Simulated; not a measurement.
`CC1BN1` → `B1CN1` + `[CH2]` (triplet)  (formal loss of a carbene)

Calculated with an electronic-structure code (gas phase, PBE0-D4/def2-TZVP geometries, no zero-point term in ΔE). CBS: MP2 limit from def2 TZ/QZ plus the TZ coupled-cluster correction, frozen cores. This one scheme is used for every species. Functionals use def2-TZVPP. Triplets are unrestricted, without spin–orbit coupling.

(1) Is it downhill or uphill in electronic energy at CCSD(T)/CBS, and by how much? (An estimate is asked.)

(2) What do these levels give: BHLYP-D4, CAM-B3LYP-D4, ωB97X-V, PBE-QIDH, PBE, HF/def2-TZVPP? (An estimate is asked.)

Largest T1 diagnostic among the species: 0.013.

## Answers

(1) Computed: Uphill: ΔE = +442.9 kJ/mol.

(2) The program gave: BHLYP-D4 423.3, CAM-B3LYP-D4 439.6, ωB97X-V 453.0, PBE-QIDH 439.6, PBE 443.8, HF/def2-TZVPP 295.1 kJ/mol.

From r2SCAN to r2SCAN0 (25 % exact exchange), in def2-TZVPP and without D4, ΔE moves by −4.2 kJ/mol. The D4 term adds +9.3 kJ/mol with B3LYP and +5.0 kJ/mol with PBE0; it sums over pairs of atoms, weighted by their polarisabilities, and B3LYP, whose exchange is more repulsive, gets the larger term.

B3LYP here is the variant with VWN-RPA as its local correlation; programs differ in this.

Wall times of runs on species here (3 to 10 atoms): BHLYP-D4/def2-TZVPP single point (3 runs), 0.41 to 2.8 s each; PBE0-D4/def2-TZVP vibrational analysis (3 runs), 1.9 s to 2.2 min each. They ran on 2 threads of various AMD EPYC, Arm Neoverse and Intel Xeon processors. The hosts were shared, and the program was a development build.
